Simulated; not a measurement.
Coulomb parameter of the 5f shell of the curium ion Cm2+ in the model configuration [Rn] 5f7 6d1, as a second difference U = [E(n + 0.25) + E(n - 0.25) - 2 E(n)] / (0.25)^2 with all orbitals relaxed. "Bare": the charge of the atom changes with n. "Screened": the 6d shell takes up the change at fixed total charge, which measures U(5f,5f) + U(6d,6d) - 2 U(5f,6d). Calculated with a radial shooting solver on a logarithmic mesh with Libxc functionals: scalar-relativistic Kohn-Sham, BLYP, spin-unpolarised, spherical densities, point nucleus.

| case | configuration | E - E(n) (eV) |
|---|---|---|
| start | [Rn] 5f7 6d1 | 0.000 |
| bare +0.25 | [Rn] 5f7.25 6d1 | -4.718 |
| bare -0.25 | [Rn] 5f6.75 6d1 | 5.551 |
| screened +0.25 | [Rn] 5f7.25 6d0.75 | -1.418 |
| screened -0.25 | [Rn] 5f6.75 6d1.25 | 1.582 |

U(bare) = 13.321 eV, U(screened by 6d) = 2.628 eV, against the Slater integral F0(5f,5f) = 20.419 eV with frozen orbitals.

Cost: 5 timed runs behind this took 0.27 s of wall time each, on one thread (processor not recorded).
